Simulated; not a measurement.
Fr II, 86 electrons, occupied as [Rn]. Calculated with a radial shooting solver on a logarithmic mesh with Libxc functionals: scalar-relativistic Kohn-Sham, SCAN, spin-unpolarised, spherical densities, finite nucleus; meta-GGA in the generalised Kohn-Sham scheme; Fermi nuclear charge, rms radius 5.6951 fm.

X-ray form factor f0, the Fourier transform of the density (f0(0) = 86):

| sin(theta)/lambda (1/angstrom) | f0 (electrons) |
|---|---|
| 0.05 | 84.835 |
| 0.1 | 81.720 |
| 0.15 | 77.519 |
| 0.2 | 73.059 |
| 0.25 | 68.827 |
| 0.3 | 64.972 |
| 0.4 | 58.240 |
| 0.5 | 52.404 |
| 0.6 | 47.282 |
| 0.8 | 39.042 |
| 1 | 32.841 |
| 1.25 | 26.770 |
| 1.5 | 22.062 |
| 2 | 16.283 |

Cost: the calculation behind this needed 0.17 s of wall time on one thread (processor not recorded).
